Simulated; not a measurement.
Input (MP2/def2-TZVP):

Input:
```yaml
crystal:
  periodic: [false, false, false]
  atoms:
    - {symbol: Sb, position_ang: [0.28375404, 0.11655380, 0.10060683]}
    - {symbol: F, position_ang: [-0.91931721, 0.71699329, -1.17294688]}
    - {symbol: F, position_ang: [-0.68862232, -1.37746481, 0.60284152]}
basis:
  gaussian:
    orbitals: def2-TZVP
total_charge: 1
magnetization: {spin_polarized: false}
correlation: {method: mp2, electrons: outside_noble_gas}
relax: {f_tol: 0.003, max_steps: 100}
```

End of the output:

```
relax step   2: F+E_penalty+E_count = -11934.19540918 eV  Δ(F+E_penalty+E_count) = -3.652e-3 eV  max|allowed force component| = 2.265e-2 eV/Å  Δτ_max = 0.0075 Å  (60 SCF iters, accepted)
these checks for a lower state are left out or cut short: starts, cluster_reference, orbital_swaps, neighbouring_geometries, increment
integrals: 0.07 GiB planned
945 factors; integrals over basis functions are off by at most 2.3e-4 eV
mean field: 0.29 GiB planned
mean field evaluation 32: about -11917.5212 eV, gradient 2.0e0 eV
mean field -11917.77086750 eV, -437.9700012254 hartree, gradient 2.9e-6 eV, S^2 0.000000; 0 other end points of the search recorded, 0 dependent functions left out
11 core orbitals not correlated
reference -11917.77086750 eV, -437.9700012254 hartree; 9, 9 occupied and 92, 92 virtual orbitals, 945 factors
densities: 0.24 GiB planned
second order -16.42459066 eV of doubles, -0.00000000 eV of singles
the calculation of the forces begins
relax step   3: F+E_penalty+E_count = -11934.19545816 eV  Δ(F+E_penalty+E_count) = -4.898e-5 eV  max|allowed force component| = 2.210e-3 eV/Å  Δτ_max = 0.0032 Å  (60 SCF iters, accepted)
these checks for a lower state are left out or cut short: cluster_reference
integrals: 0.07 GiB planned
945 factors; integrals over basis functions are off by at most 2.3e-4 eV
mean field: 0.29 GiB planned
mean field evaluation 64: about -11917.7699 eV, gradient 3.7e-1 eV
mean field -11917.77086750 eV, -437.9700012254 hartree, gradient 2.9e-6 eV, S^2 0.000000; 1 other end points of the search recorded, 0 dependent functions left out
11 core orbitals not correlated
reference -11917.77086750 eV, -437.9700012254 hartree; 9, 9 occupied and 92, 92 virtual orbitals, 945 factors
densities: 0.24 GiB planned
second order -16.42459066 eV of doubles, -0.00000000 eV of singles
the calculation of the forces begins
Total energy: -11934.19545816 eV, -438.5735937992 hartree
Atom 0 at     0.278494     0.114393     0.098742 Å, force    -0.000738    -0.000303    -0.000262 eV/Å
Atom 1 at    -0.916187     0.713531    -1.168163 Å, force     0.000142     0.002210    -0.001614 eV/Å
Atom 2 at    -0.686493    -1.371842     0.599923 Å, force     0.000596    -0.001907     0.001876 eV/Å
Dipole moment:     0.681802     0.280055     0.241737 e Å
Checks for a lower state left out: cluster_reference
```

It need not be the lowest isomer of its formula.
